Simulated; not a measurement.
Consider the ligand exchange at the Si–C bond: `C[SiH](Cl)[GeH3]` + NH₃ → `N[SiH](Cl)[GeH3]` + CH₄.

Isolated molecules relaxed with PBE0-D4/def2-TZVP; ΔE leaves out vibrations. CBS: MP2 limit from def2 TZ/QZ plus the TZ coupled-cluster correction, frozen cores. This one scheme is used for every species. Functionals use def2-TZVPP. For Ge outer-core shells are correlated without core-valence functions, which leaves a few kJ/mol of doubt a bond. Scalar relativity is left out up to krypton. One conformer a species, not always the lowest.

```csv
level,ΔE (kJ/mol)
B2PLYP,-63.7
HF/def2-TZVPP,-68.3
SCS-MP2/def2-QZVPP,-62.2
MP2/CBS(def2),-60.7
```

(1) What does CCSD(T)/CBS give? (Best estimate.)

Largest T1 diagnostic among the species: 0.011.

Answers

(1) The program gave: -59.0 kJ/mol. The listed levels differ from it by -4.7, -9.3, -3.2, -1.7 kJ/mol.

In def2-TZVPP, CCSD(T) changes the Hartree–Fock value by +9.4 kJ/mol (the triples alone add +0.8 kJ/mol) and MP2 changes it by +7.7 kJ/mol.

CCSD(T)/CBS has its own doubt, a few kJ/mol and more with outer-core shells, so smaller differences from it don't rank the levels.

Wall times of runs on species here (4 to 11 atoms): PBE0-D4/def2-TZVPP single point (4 runs), 0.25 to 3.3 s each; CCSD(T)/def2-TZVPP single point (4 runs), 0.55 s to 2.6 min each. They ran on 2 to 4 threads of various AMD EPYC and Arm Neoverse processors (where recorded). Some hosts were shared with other jobs. The program was a development build.
